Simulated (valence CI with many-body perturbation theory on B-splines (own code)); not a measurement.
The numbers below are computed, except where a source is named.
**No³⁰⁺: magnetic and hyperfine properties of the levels**

Method: relativistic CI+MBPT: four valence electrons over a frozen Dirac-Fock core [Xe] 4f14, a basis of 7 s, 7 p, 8 d, 6 f, 4 g, 1 h functions for each j, with the one-electron correlation potential Σ1 (screened to all orders), the two-electron term Σ2, the three-electron term Σ3, Breit, model QED; selected single and double excitations, second order for the rest, scaled by the run's own slope (own B-spline code, finite nucleus).

No measured spectrum was set against this ion. As an estimate, large intervals hold to a few tenths of a per cent, small ones and those within an open d or f shell to about a per cent. The list stops below the first excitations out of the core.

A/g_I is the dipole constant over the nuclear g factor μ/I (μ in nuclear magnetons, uniformly magnetised nucleus), B/Q the quadrupole constant per barn. Both hold the static response of the core; the bare values leave it out. Large factors of s and p1/2 electrons are usually good to 5 to 10 %; those of open d and f shells near neutrality can be off by tens of per cent, and small factors of p3/2, d and f electrons come from cancelling terms and can be off by a factor of two or in sign, in half-filled shells by more. B is blank for J = 1/2, where it vanishes, and for nearly pure S terms. Energies count from the lowest level. Levels with J = 0 are left out.

Levels are named by their leading jj configuration (3d3/2^4 stands for four electrons in 3d with j = 3/2), which in mixed levels can hold well under half, so a name can repeat and another be missing. Letters in brackets count levels of one name in rising energy.

| Level | E (cm⁻¹) | g | A/g_I (MHz) | A/g_I bare | B/Q (MHz/b) | B/Q bare |
| --- | --- | --- | --- | --- | --- | --- |
| (5d3/2^3 5d5/2) J=1 | 154130 | 1.498 | -5720 | -2380 | 4120 | 3630 |
| (5d3/2^3 5d5/2) J=4 | 182870 | 1.064 | 12400 | 13400 | -674 | -1290 |
| (5d3/2^3 5d5/2) J=2 | 187370 | 1.198 | 7090 | 8900 | 15900 | 14500 |
| (5d3/2^3 5d5/2) J=3 | 194310 | 1.113 | 10700 | 12100 | 12300 | 11000 |
| (5d3/2^2 5d5/2^2) J=2 [a] | 328510 | 1.309 | 442 | 2430 | 8480 | 7810 |
| (5d3/2^2 5d5/2^2) J=4 [a] | 336520 | 1.146 | 9070 | 10600 | -7410 | -7190 |
| (5d3/2^2 5d5/2^2) J=3 [a] | 338610 | 1.190 | 6590 | 8180 | 2300 | 2040 |
| (5d3/2^2 5d5/2^2) J=5 | 349430 | 1.087 | 11000 | 12000 | 12000 | 10700 |
| (5d3/2^2 5d5/2^2) J=1 | 357620 | 1.061 | 13400 | 14600 | 2440 | 2110 |
| (5d3/2^2 5d5/2^2) J=6 | 358010 | 1.073 | 11800 | 12900 | 15200 | 13600 |
| (5d3/2^2 5d5/2^2) J=3 [b] | 364910 | 1.062 | 12900 | 14000 | 2790 | 2520 |
| (5d3/2^2 5d5/2^2) J=4 [b] | 368240 | 1.036 | 13100 | 13800 | -2710 | -2240 |
| (5d3/2^2 5d5/2^2) J=2 [b] | 370170 | 1.076 | 11700 | 12700 | 7330 | 6660 |
| (5d3/2^2 5d5/2^2) J=2 [c] | 397360 | 0.977 | 16400 | 17000 | -2940 | -2830 |
| (5d3/2^2 5d5/2^2) J=4 [c] | 407310 | 1.183 | 7530 | 9220 | 23700 | 21500 |
| (5d3/2^2 5d5/2^2) J=2 [d] | 433500 | 1.105 | 11200 | 12500 | -9150 | -8160 |
| (5d3/2 5d5/2^3) J=4 [a] | 511420 | 1.178 | 6940 | 8410 | -15200 | -14100 |
| (5d3/2 5d5/2^3) J=3 [a] | 513220 | 1.218 | 4480 | 6020 | 2720 | 2750 |
| (5d3/2 5d5/2^3) J=1 [a] | 523860 | 1.028 | 11100 | 11400 | 5150 | 4460 |
| (5d3/2 5d5/2^3) J=5 | 528860 | 1.141 | 8940 | 10300 | -9610 | -8890 |
| (5d3/2 5d5/2^3) J=6 | 531680 | 1.088 | 10800 | 11800 | 19500 | 18100 |
| (5d3/2 5d5/2^3) J=2 [a] | 544250 | 1.063 | 12600 | 13600 | 10900 | 9590 |
| (5d3/2 5d5/2^3) J=3 [b] | 549150 | 1.090 | 10900 | 11900 | 3800 | 3900 |
| (5d3/2 5d5/2^3) J=1 [b] | 577950 | 1.404 | -964 | 2080 | -9740 | -8710 |
| (5d3/2 5d5/2^3) J=3 [c] | 579400 | 1.061 | 12100 | 13000 | 19000 | 17000 |
| (5d3/2 5d5/2^3) J=4 [b] | 582530 | 1.054 | 12300 | 13200 | 18900 | 17500 |
| (5d3/2 5d5/2^3) J=2 [b] | 588330 | 1.122 | 9830 | 11100 | -25500 | -23100 |
| (5d5/2^4) J=4 | 708360 | 1.171 | 6990 | 8380 | -16000 | -14300 |
| (5d5/2^4) J=2 | 727570 | 1.129 | 7740 | 8690 | 11700 | 10500 |

Run time: the calculation behind this took 2.4 min of wall time on one thread of Intel Xeon at 2.3 GHz. The host was shared, so the time is rough.
